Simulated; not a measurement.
Task: All-electron atom: Bk LXXVII in [Ar] 3d3 (the NIST ground configuration). All-electron calculation, non-relativistic Kohn-Sham, LDA (Slater exchange, Perdew-Wang correlation), spin-unpolarised, spherical densities, point nucleus; relativity is left out, which matters for an element this heavy. Program: a radial shooting solver on a logarithmic mesh with Libxc functionals. Some entries of the table are withheld. Estimate them.

orbital,occ.,eigenvalue (eV),r(max) (bohr),<r> (bohr)
1s,2,-118271.5,(1),0.01559
2s,2,-25660.52,0.05574,(2)
2p,6,(3),0.04308,(4)
3s,2,-10334.31,0.1457,0.1529
3p,6,(5),0.1358,0.1439
3d,3,-9726.176,0.1044,0.1233

Result: 
(1) 1s r(max) (bohr): 0.01035
(2) 2s <r> (bohr): 0.06463
(3) 2p eigenvalue (eV): -25118.23
(4) 2p <r> (bohr): 0.05444
(5) 3p eigenvalue (eV): -10105.69

The run behind this took 0.06 s (wall time) on one thread (processor not recorded).
